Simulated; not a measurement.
Spin states of [Si(Me)2]+, started from a rough parent molecule geometry. Each multiplicity (2, 4) was relaxed separately from this start (or a copy with other small noise):

```xyz
9

Si    -0.0323     0.0059     1.2533
C      0.5527     1.3836     0.0065
H      0.1004     2.2886     0.2093
H      0.4282     1.0695    -0.9999
H      1.6941     1.5004     0.1374
C     -0.5753    -1.3693     0.0257
H      0.2268    -1.7973    -0.4748
H     -1.2283    -0.9528    -0.7274
H     -1.1663    -2.1287     0.5699
```

Charge 1. Energies are electronic, without zero-point terms. Only these multiplicities were tried. The multiplicity alone is fixed; the spatial state is the one that the search reached.

Give the order of the spin states from PBE0/def2-TZVP (unrestricted).

Doublet < quartet. The doublet lies lowest; the quartet follows 78.6 kcal/mol above it.

```
state    ΔE (kcal/mol)  <S²>  point group                 bonding  Hessian
-------  -------------  ----  -----------  ----------------------  -------
doublet            0.0  0.75           C2  same bonds, bent, 121°  minimum
quartet           78.6  3.76          C2v   same bonds, bent, 98°  minimum
```

- doublet: distances Si1–C2 1.833 Å, Si1–C6 1.833 Å; angles at Si1 121°.
- quartet: distances Si1–C2 2.040 Å, Si1–C6 2.040 Å; angles at Si1 98°.
